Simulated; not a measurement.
Two structures of C$_{2}$H$_{7}$FZn, singlet, reached by relaxing down either side of one saddle point (PBE0-D4/def2-TZVP). Energies are electronic, without zero-point energy. Basis: def2-TZVPP and def2-QZVPP; cores frozen in the correlated methods. The 3s and 3p shells of Cu and Zn are frozen; filled d shells are correlated. Extrapolation: Hartree–Fock as exp(−7.88 √X), correlation as X^−2.97. First:

Zn1  (0.024, -0.437, 0.095)
C2  (1.411, 0.832, 0.658)
C3  (-1.280, -1.778, -0.406)
H4  (0.040, 2.061, -0.359)
F5  (-0.729, 2.267, -0.839)
H6  (1.057, 1.602, 1.352)
H7  (1.933, 1.321, -0.172)
H8  (2.176, 0.268, 1.201)
H9  (-2.268, -1.326, -0.516)
H10  (-1.015, -2.243, -1.359)
H11  (-1.349, -2.568, 0.346)
(Å)

Second:

Zn1  (-1.190, 0.226, -0.931)
C2  (1.492, 1.062, 0.672)
C3  (-1.277, -1.587, -0.325)
H4  (0.982, 1.779, 0.026)
F5  (-1.144, 1.886, -1.510)
H6  (0.835, 0.757, 1.487)
H7  (2.381, 1.532, 1.091)
H8  (1.793, 0.185, 0.098)
H9  (-2.194, -2.068, -0.671)
H10  (-0.423, -2.152, -0.704)
H11  (-1.257, -1.620, 0.766)
(Å)

Question: Which bonds change from the first to the second?

Answer: C₂H₆Zn ([CH3][Zn][CH3]) + HF → CH₃FZn ([CH3][Zn][F]) + CH₄; bonds formed: Zn1–F5, C2–H4; bonds broken: Zn1–C2, H4–F5.

Question: Give the saddle point's structure and its height above each. (Judge from chemistry; the value comes from the calculation.)

Answer: The calculation gives: 12.73 kcal/mol above the first and 37.86 kcal/mol above the second (CCSD(T) at an estimated basis limit (MP2 extrapolated from triple and quadruple zeta, plus CCSD(T) − MP2 in triple zeta)).
Zn1  (-0.293, -0.069, -0.210)
C2  (1.310, 1.057, 0.627)
C3  (-1.331, -1.697, -0.366)
H4  (0.432, 1.607, -0.333)
F5  (-0.413, 1.800, -1.113)
H6  (1.041, 0.924, 1.678)
H7  (1.749, 2.059, 0.559)
H8  (2.118, 0.365, 0.372)
H9  (-2.382, -1.451, -0.529)
H10  (-0.981, -2.284, -1.218)
H11  (-1.250, -2.312, 0.532)
(Å)

The T1 diagnostic stays at or below 0.015.

Labels in which every atom is bracketed show which atoms are joined, not bond orders.

For scale, one of the runs: CCSD(T)/def2-TZVPP, 255 basis functions, launched by `dft run in.yaml --threads 8 --pin off --events-out ev --progress --plain --max-ram 19148MiB`. Time: 110 s of wall clock on 8 CPU threads of an Arm Neoverse V2; the host was shared. Peak host memory: 5.9 GiB.
